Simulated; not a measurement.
Reaction (redistribution): `F[SiH2][CH2][GeH3]` + `BO[SiH](O)F` → `O[SiH](F)O[SiH2]F` + `B[CH2][GeH3]`

Calculated with an electronic-structure code (gas phase, PBE0-D4/def2-TZVP geometries, no zero-point term in ΔE). CCSD(T)/CBS is the MP2 limit (def2-TZVPP, def2-QZVPP) plus CCSD(T) − MP2 in def2-TZVPP, frozen cores. DFT in def2-TZVPP. B3LYP here is the variant with VWN-RPA as its local correlation; programs differ in this. HSE06 is defined as in plane-wave codes. For Ge outer-core shells are correlated without core-valence functions, which leaves a few kJ/mol of doubt a bond. Scalar relativity is left out up to krypton. One conformer a species, not always the lowest.

```tsv
level	ΔE (kJ/mol)	difference from CCSD(T)/CBS
PBE-D4	-2.2	6.4
revPBE-D4	-3.0	5.6
BLYP-D4	-6.3	2.3
r2SCAN-D4	-8.7	-0.1
B97M-V	-8.7	-0.1
PBE0-D4	-5.3	3.3
r2SCANh-D4	-9.2	-0.6
r2SCAN0-D4	-9.9	-1.3
HSE06-D4	-5.2	3.4
BHLYP-D4	-11.8	-3.2
CAM-B3LYP-D4	-8.2	0.4
ωB97M-V	-6.5	2.1
B2PLYP	-8.8	-0.2
PBE-QIDH	-8.0	0.6
PBE	-2.0	6.6
revPBE	-2.1	6.5
BLYP	-5.9	2.7
r2SCAN	-8.6	0.0
PBE0	-5.1	3.5
B3LYP	-8.1	0.5
r2SCANh	-9.1	-0.5
HSE06	-5.0	3.6
BHLYP	-11.7	-3.1
CAM-B3LYP	-8.0	0.6
LC-ωPBE	-4.0	4.6
RPA@PBE/def2-TZVPP	-5.4	3.2
HF/def2-SVP	0.9	9.5
CCSD/def2-SVP	9.4	18.0
CCSD(T)/def2-SVP	11.4	20.0
HF/def2-TZVPP	-14.6	-6.0
MP2/def2-TZVPP	-9.6	-1.0
SCS-MP2/def2-TZVPP	-9.8	-1.2
CCSD/def2-TZVPP	-9.4	-0.8
CCSD(T)/def2-TZVPP	-7.9	0.7
HF/def2-QZVPP	-15.5	-6.9
MP2/def2-QZVPP	-10.3	-1.7
SCS-MP2/def2-QZVPP	-10.4	-1.8
HF/CBS(def2)	-15.7	-7.1
MP2/CBS(def2)	-10.3	-1.7
CCSD/CBS(def2)	-10.0	-1.4
CCSD(T)/CBS	-8.6	0
```

(1) What do rigid-rotor, harmonic-oscillator terms from PBE0-D4/def2-TZVP frequencies (298.15 K, 1 bar) make of the CCSD(T)/CBS value? (Best estimate.)

Largest T1 diagnostic among the species: 0.013.

Answers

(1) The program gave: ΔZPE = +0.7 kJ/mol, ΔH = -7.8 kJ/mol, ΔS = 10 J/(mol·K), ΔG = -10.9 kJ/mol. Modes under 50 cm⁻¹ make the entropy rough.

From PBE to PBE0 (25 % exact exchange), in def2-TZVPP and without D4, ΔE moves by −3.1 kJ/mol. At CCSD(T), def2-SVP lies +20.0 kJ/mol from the extrapolated value and def2-TZVPP +0.7 kJ/mol.

CCSD(T)/CBS has its own doubt, a few kJ/mol and more with outer-core shells, so smaller differences from it don't rank the levels.

Wall-clock times of runs on species here (9 to 11 atoms): revPBE-D4/def2-TZVPP single point (4 runs), 1.8 to 2.3 s each; PBE0-D4/def2-TZVPP single point (4 runs), 2.7 to 3 s each; CAM-B3LYP-D4/def2-TZVPP single point (4 runs), 3.2 to 3.6 s each; r2SCAN-D4/def2-TZVPP single point (4 runs), 4 to 5.5 s each; wB97M-V/def2-TZVPP single point (4 runs), 9.5 to 12 s each; PBE0-D4/def2-TZVP vibrational analysis (4 runs), 1.7 to 2.2 min each. They ran on 2 to 4 threads of AMD EPYC 7B13 or Arm Neoverse V2 (where recorded). Some hosts were shared with other jobs. The program was a development build.
